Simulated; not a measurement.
Molecular dynamics of H2C8O

The input (input.yaml):

```yaml
crystal:
  lattice:
    - [5.048742, 0.0, 0.0]
    - [2.524371, 4.372339, 0.0]
    - [0.0, 0.0, 16.676426]
  atoms:
    - { symbol: H, position: [0.1666667, 0.1666667, 0.0599649] }
    - { symbol: H, position: [0.6666667, 0.1666667, 0.0599649] }
    - { symbol: H, position: [0.1666667, 0.6666667, 0.0599649] }
    - { symbol: H, position: [0.6666667, 0.6666667, 0.0599649] }
    - { symbol: C, position: [0.1666667, 0.1666667, 0.1259263] }
    - { symbol: C, position: [0.6666667, 0.1666667, 0.1259263] }
    - { symbol: C, position: [0.1666667, 0.6666667, 0.1259263] }
    - { symbol: C, position: [0.6666667, 0.6666667, 0.1259263] }
    - { symbol: C, position: [-0.1666667, 0.3333333, 0.1568253] }
    - { symbol: C, position: [0.3333333, 0.3333333, 0.1568253] }
    - { symbol: C, position: [-0.1666667, 0.8333333, 0.1568253] }
    - { symbol: C, position: [0.3333333, 0.8333333, 0.1568253] }
    - { symbol: C, position: [-0.1666667, 0.3333333, 0.2495223] }
    - { symbol: C, position: [0.3333333, 0.3333333, 0.2495223] }
    - { symbol: C, position: [-0.1666667, 0.8333333, 0.2495223] }
    - { symbol: C, position: [0.3333333, 0.8333333, 0.2495223] }
    - { symbol: C, position: [0.0, 0.0, 0.2804213] }
    - { symbol: C, position: [0.5, 0.0, 0.2804213] }
    - { symbol: C, position: [0.0, 0.5, 0.2804213] }
    - { symbol: C, position: [0.5, 0.5, 0.2804213] }
    - { symbol: O, position: [0.194235, 0.4006984, 0.4835625], spin: 1.0 }
    - { symbol: O, position: [-0.1051219, 0.584227, 0.4865607] }
magnetization:
  spin_polarized: true
basis:
  ecutwfc: 420.0
kpoints:
  mp_grid: { grid: [3, 3, 1] }
hamiltonian:
  xc: lda
  pseudopotentials: { kind: paw, paw: { folder: soft_1 } }
scf:
  occupations: { method: fermi_dirac, width: 0.02 }
  lower_state_search: "off"
  max_iter: 67
md:
  timestep: 5.0
  n_steps: 110
  ensemble: nve
  initial_velocities: zero
  seed: 457624
  initial_site_velocities:
    - { site: 20, velocity: [0.0, 0.0, -0.077658] }
    - { site: 21, velocity: [0.0, 0.0, -0.077658] }
  constraints: [{ sites: [0, 1, 2, 3, 4, 5, 6, 7, 8, 9, 10, 11] }]
```

Launched with:

```bash
$ dft run input.yaml --threads 2 --pin off --max-ram 5120MiB --backend cpu --events-out ev --progress --plain --runs-dir out
```

It starts from an unrelaxed structure (largest force component 4.51 eV/Å).

Output, in part (warnings, step lines):

```
md step     0: t =     0.00 fs  T =  7736.4 K  F+E_penalty+E_count = -5045.32251077 eV  E_kin = 10.000091 eV  conserved = -5035.32241992 eV  (59 SCF iters)
md step     1: t =     5.00 fs  T =  8462.6 K  F+E_penalty+E_count = -5046.59163351 eV  E_kin = 10.938750 eV  conserved = -5035.65288385 eV  (17 SCF iters)
md step     2: t =    10.00 fs  T =  8551.3 K  F+E_penalty+E_count = -5046.35004343 eV  E_kin = 11.053428 eV  conserved = -5035.29661504 eV  (33 SCF iters)
md step     3: t =    15.00 fs  T =  8400.7 K  F+E_penalty+E_count = -5046.72640836 eV  E_kin = 10.858802 eV  conserved = -5035.86760654 eV  (29 SCF iters)
md step     4: t =    20.00 fs  T =  7577.7 K  F+E_penalty+E_count = -5045.59244718 eV  E_kin = 9.794923 eV  conserved = -5035.79752369 eV  (21 SCF iters)
md step     5: t =    25.00 fs  T =  7230.1 K  F+E_penalty+E_count = -5045.29348797 eV  E_kin = 9.345606 eV  conserved = -5035.94788201 eV  (34 SCF iters)
md step     6: t =    30.00 fs  T =  6053.2 K  F+E_penalty+E_count = -5044.41477244 eV  E_kin = 7.824357 eV  conserved = -5036.59041569 eV  (31 SCF iters)
md step     7: t =    35.00 fs  T =  6414.6 K  F+E_penalty+E_count = -5037.24670032 eV  E_kin = 8.291542 eV  conserved = -5028.95515787 eV  (21 SCF iters)
md step     8: t =    40.00 fs  T = 17498.5 K  F+E_penalty+E_count = -5032.75121260 eV  E_kin = 22.618527 eV  conserved = -5010.13268519 eV  (30 SCF iters)
md step     9: t =    45.00 fs  T = 12540.4 K  F+E_penalty+E_count = -5025.29861502 eV  E_kin = 16.209755 eV  conserved = -5009.08886019 eV  (21 SCF iters)
md step    10: t =    50.00 fs  T = 11905.2 K  F+E_penalty+E_count = -5025.40535040 eV  E_kin = 15.388677 eV  conserved = -5010.01667380 eV  (17 SCF iters)
md step    11: t =    55.00 fs  T = 11102.0 K  F+E_penalty+E_count = -5023.84686130 eV  E_kin = 14.350494 eV  conserved = -5009.49636689 eV  (21 SCF iters)
md step    12: t =    60.00 fs  T = 12333.4 K  F+E_penalty+E_count = -5025.01916157 eV  E_kin = 15.942095 eV  conserved = -5009.07706611 eV  (19 SCF iters)
md step    13: t =    65.00 fs  T = 15481.9 K  F+E_penalty+E_count = -5030.31133619 eV  E_kin = 20.011899 eV  conserved = -5010.29943704 eV  (17 SCF iters)
md step    14: t =    70.00 fs  T = 17730.1 K  F+E_penalty+E_count = -5032.13946162 eV  E_kin = 22.917976 eV  conserved = -5009.22148518 eV  (18 SCF iters)
md step    15: t =    75.00 fs  T = 18570.2 K  F+E_penalty+E_count = -5032.81362538 eV  E_kin = 24.003810 eV  conserved = -5008.80981569 eV  (19 SCF iters)
md step    16: t =    80.00 fs  T = 17129.1 K  F+E_penalty+E_count = -5030.75335301 eV  E_kin = 22.141131 eV  conserved = -5008.61222215 eV  (18 SCF iters)
md step    17: t =    85.00 fs  T = 15818.7 K  F+E_penalty+E_count = -5028.96223536 eV  E_kin = 20.447268 eV  conserved = -5008.51496712 eV  (26 SCF iters)
md step    18: t =    90.00 fs  T = 15751.4 K  F+E_penalty+E_count = -5028.70994764 eV  E_kin = 20.360305 eV  conserved = -5008.34964265 eV  (38 SCF iters)
md step    19: t =    95.00 fs  T = 17211.7 K  F+E_penalty+E_count = -5031.19745508 eV  E_kin = 22.247888 eV  conserved = -5008.94956731 eV  (37 SCF iters)
md step    20: t =   100.00 fs  T = 16977.5 K  F+E_penalty+E_count = -5028.51507266 eV  E_kin = 21.945071 eV  conserved = -5006.57000136 eV  (35 SCF iters)
md step    21: t =   105.00 fs  T = 19600.3 K  F+E_penalty+E_count = -5028.41213456 eV  E_kin = 25.335302 eV  conserved = -5003.07683230 eV  (29 SCF iters)
md step    22: t =   110.00 fs  T = 17836.1 K  F+E_penalty+E_count = -5025.69247679 eV  E_kin = 23.054941 eV  conserved = -5002.63753537 eV  (27 SCF iters)
md step    23: t =   115.00 fs  T = 20308.2 K  F+E_penalty+E_count = -5029.70908735 eV  E_kin = 26.250320 eV  conserved = -5003.45876769 eV  (39 SCF iters)
md step    24: t =   120.00 fs  T = 21908.7 K  F+E_penalty+E_count = -5032.64723940 eV  E_kin = 28.319154 eV  conserved = -5004.32808552 eV  (38 SCF iters)
md step    25: t =   125.00 fs  T = 20329.4 K  F+E_penalty+E_count = -5029.12069616 eV  E_kin = 26.277789 eV  conserved = -5002.84290668 eV  (44 SCF iters)
md step    26: t =   130.00 fs  T = 19580.6 K  F+E_penalty+E_count = -5028.95631586 eV  E_kin = 25.309877 eV  conserved = -5003.64643899 eV  (62 SCF iters)
md step    27: t =   135.00 fs  T = 18732.6 K  F+E_penalty+E_count = -5027.69689334 eV  E_kin = 24.213695 eV  conserved = -5003.48319864 eV  (51 SCF iters)
md step    28: t =   140.00 fs  T = 18263.6 K  F+E_penalty+E_count = -5026.95346040 eV  E_kin = 23.607580 eV  conserved = -5003.34588010 eV  (46 SCF iters)
md step    29: t =   145.00 fs  T = 18699.9 K  F+E_penalty+E_count = -5027.76626778 eV  E_kin = 24.171515 eV  conserved = -5003.59475250 eV  (63 SCF iters)
Error: did not converge after 67 iterations: dr2 = 6.07e-5 (threshold 1.00e-7), under the density mixer `msr1`, which `scf.mixing.algorithm: auto` chose by the deck's other keys (type `scf.mixing.algorithm: msr1` to keep it); raise `scf.max_iter`, which need not help a stalled SCF, or adjust the …
```

The run did not converge. The conserved energy changed by up to 1500 meV per atom, so the integration failed: the time step of 5 fs is too long for the fastest motions that this run met, and the later frames carry no physical meaning.

Mean squared displacements from the first frame to the last: H 0.00 Å², C 11.91 Å², O 22.67 Å².

Last frame:

```xyz
22
Lattice="5.0487 0.0000 0.0000 2.5244 4.3723 0.0000 0.0000 0.0000 16.6764" Properties=species:S:1:pos:R:3
H 1.262 0.729 1.000
H 3.787 0.729 1.000
H 2.524 2.915 1.000
H 5.049 2.915 1.000
C 1.262 0.729 2.100
C 3.787 0.729 2.100
C 2.524 2.915 2.100
C 5.049 2.915 2.100
C 0.000 1.457 2.615
C 2.524 1.457 2.615
C 1.262 3.644 2.615
C 3.787 3.644 2.615
C 0.027 1.806 4.439
C 2.768 1.631 4.158
C 1.336 4.077 4.560
C 3.870 4.031 4.316
C 0.065 0.310 4.639
C 2.517 0.346 4.868
C 1.423 2.853 -9.064
C 3.940 2.562 4.360
O 2.679 4.180 13.319
O 3.782 1.278 9.405
```

Time of the run: 8.8 min on 2 threads of Intel(R) Xeon(R) 6975P-C (Granite Rapids), on a shared host, peak memory 0.9 GiB.
